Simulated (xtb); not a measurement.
Ir(acac)3 (C15H21IrO6), SMILES CC1=CC(C)=[O]->[Ir]23([O]1)([O]C(C)=CC(C)=[O]->2)[O]C(C)=CC(C)=[O]->3, multiplicity 1. All values are semi-empirical tight-binding results from xtb (GFN2-xTB unless named), good for trends rather than for accurate numbers. Geometry optimised at GFN2-xTB. The spin state was assumed, not searched. Other conformers were not sampled.

Optimised geometry:

Bonds (Å): Ir1–O7 2.037, Ir1–O8 2.037, Ir1–O21 2.037, Ir1–O22 2.037, Ir1–O35 2.037, Ir1–O36 2.037, C2–C3 1.515, C2–H9 1.087, C2–H10 1.086, C2–H11 1.087, C3–C4 1.396, C3–O8 1.260, C4–C5 1.396, C4–H12 1.079, C5–C6 1.515, C5–O7 1.260, C6–H13 1.087, C6–H14 1.087, C6–H15 1.086, C16–C17 1.515, C16–H23 1.088, C16–H24 1.086, C16–H25 1.087, C17–C18 1.396, C17–O22 1.260, C18–C19 1.396, C18–H26 1.079, C19–C20 1.515, C19–O21 1.260, C20–H27 1.087, C20–H28 1.087, C20–H29 1.086, C30–C31 1.515, C30–H37 1.088, C30–H38 1.086, C30–H39 1.087, C31–C32 1.396, C31–O36 1.260, C32–C33 1.396, C32–H40 1.079, C33–C34 1.515, C33–O35 1.260, C34–H41 1.087, C34–H42 1.087, C34–H43 1.086. Angles (°): O7–Ir1–O8 92.4, O7–Ir1–O21 90.3, O7–Ir1–O22 87.1, O7–Ir1–O35 90.3, O7–Ir1–O36 176.3, O8–Ir1–O21 176.3, O8–Ir1–O22 90.3, O8–Ir1–O35 87.1, O8–Ir1–O36 90.3, O21–Ir1–O22 92.4, O21–Ir1–O35 90.3, O21–Ir1–O36 87.2, O22–Ir1–O35 176.3, O22–Ir1–O36 90.3, O35–Ir1–O36 92.4, C3–C2–H9 110.0, C3–C2–H10 109.5, C3–C2–H11 109.9, H9–C2–H10 109.5, H9–C2–H11 108.5, H10–C2–H11 109.5, C2–C3–C4 116.8, C2–C3–O8 115.7, C4–C3–O8 127.5, C3–C4–C5 125.9, C3–C4–H12 117.1, C5–C4–H12 117.1, C4–C5–C6 116.8, C4–C5–O7 127.5, C6–C5–O7 115.8, C5–C6–H13 109.9, C5–C6–H14 109.9, C5–C6–H15 109.5, H13–C6–H14 108.5, H13–C6–H15 109.5, H14–C6–H15 109.5, Ir1–O7–C5 123.4, Ir1–O8–C3 123.4, C17–C16–H23 109.9, C17–C16–H24 109.5, C17–C16–H25 109.9, H23–C16–H24 109.5, H23–C16–H25 108.5, H24–C16–H25 109.5, C16–C17–C18 116.8, C16–C17–O22 115.8, C18–C17–O22 127.5, C17–C18–C19 125.9, C17–C18–H26 117.1, C19–C18–H26 117.1, C18–C19–C20 116.8, C18–C19–O21 127.5, C20–C19–O21 115.8, C19–C20–H27 109.8, C19–C20–H28 110.0, C19–C20–H29 109.5, H27–C20–H28 108.5, H27–C20–H29 109.4, H28–C20–H29 109.6, Ir1–O21–C19 123.4, Ir1–O22–C17 123.4, C31–C30–H37 109.9, C31–C30–H38 109.5, C31–C30–H39 109.9, H37–C30–H38 109.5, H37–C30–H39 108.5, H38–C30–H39 109.5, C30–C31–C32 116.8, C30–C31–O36 115.7, C32–C31–O36 127.5, C31–C32–C33 125.9, C31–C32–H40 117.1, C33–C32–H40 117.1, C32–C33–C34 116.8, C32–C33–O35 127.5, C34–C33–O35 115.8, C33–C34–H41 109.9, C33–C34–H42 109.9, C33–C34–H43 109.5, H41–C34–H42 108.5, H41–C34–H43 109.5, H42–C34–H43 109.5, Ir1–O35–C33 123.4, Ir1–O36–C31 123.4.

For metal compounds this method's bond lengths and energies can be far off.

Estimate the properties. (An estimate is asked for; the answer gives what the named calculation found.)


```
Item                                           Result
-------------------------------------  --------------
point group as xtb finds it                        D3
orbital gap                                   2.72 eV
zero-point energy                      207.3 kcal/mol
G − E(el) at 298.15 K (modified RRHO)  172.6 kcal/mol
```

Computed atomic charges and the Wiberg bond orders between heavy atoms:
charges (e) Ir1 0.43, C2 -0.13, C3 0.22, C4 -0.15, C5 0.22, C6 -0.13, O7 -0.30, O8 -0.30, H9 0.06, H10 0.07, H11 0.06, H12 0.04, H13 0.06, H14 0.06, H15 0.07, C16 -0.13, C17 0.22, C18 -0.15, C19 0.22, C20 -0.13, O21 -0.30, O22 -0.30, H23 0.06, H24 0.07, H25 0.06, H26 0.04, H27 0.07, H28 0.06, H29 0.07, C30 -0.13, C31 0.22, C32 -0.15, C33 0.22, C34 -0.13, O35 -0.30, O36 -0.30, H37 0.06, H38 0.07, H39 0.06, H40 0.04, H41 0.06, H42 0.06, H43 0.07. Bond orders C2–C3 0.99, C3–C4 1.34, C4–C5 1.34, C5–C6 0.99, Ir1–O7 0.61, C5–O7 1.45, Ir1–O8 0.61, C3–O8 1.44, C16–C17 0.99, C17–C18 1.34, C18–C19 1.34, C19–C20 0.99, Ir1–O21 0.61, C19–O21 1.45, Ir1–O22 0.61, C17–O22 1.44, C30–C31 0.99, C31–C32 1.34, C32–C33 1.34, C33–C34 0.99, Ir1–O35 0.61, C33–O35 1.44, Ir1–O36 0.61, C31–O36 1.44.
